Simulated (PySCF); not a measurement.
C3H2BBr2F.
SMILES: `FBC#CC(Br)Br`

The closed-shell ground state was solved at several levels (PySCF, density fitting, gas phase). Geometry: GFN2-xTB; no solvent, vibrations or thermal averaging. The calculation is non-relativistic and has no spin–orbit coupling, an omission that weighs most on bromine.

```csv
level,basis functions,HOMO (eV),LUMO (eV),gap (eV),dipole (D)
wB97X-D/def2-SVPD,201,-10.11,-0.84,9.27,1.51
B3LYP/pcJ-1 (pcSseg-1 on Br),237,-7.89,-2.72,5.17,1.51
```

(1) Estimate the row for PBE0/pcSseg-1, a basis of 177 functions; the other rows only guide the guess.

(2) Over all these levels, which gives the widest orbital gap and which the narrowest?

(3) How far do the dipole and the HOMO energy spread over the levels?

## Answers

(1) HOMO -8.22 eV, LUMO -2.57 eV, gap 5.65 eV, dipole 1.51 D.

(2) wB97X-D/def2-SVPD (range-separated hybrid) has the widest, 9.27 eV, and B3LYP/pcJ-1 (pcSseg-1 on Br) (global hybrid, 20 % exact exchange) the narrowest, 5.17 eV. Functional and basis both differ between the two, so the spread mixes both effects.

(3) The dipole runs from 1.51 to 1.51 D (mean 1.51 D) and the HOMO from -10.11 to -7.89 eV.

Run times: 3 timed runs behind this (inputs of 9 atoms) needed 17 to 56 s of wall time each, on one thread of Intel Xeon 6975P-C. Of these: PBE0/pcSseg-1 NMR shielding, 17 s; TDDFT wB97X-D/def2-SVPD, 31 s. This isn't a like-for-like benchmark. The hosts were shared, so the times are rough.
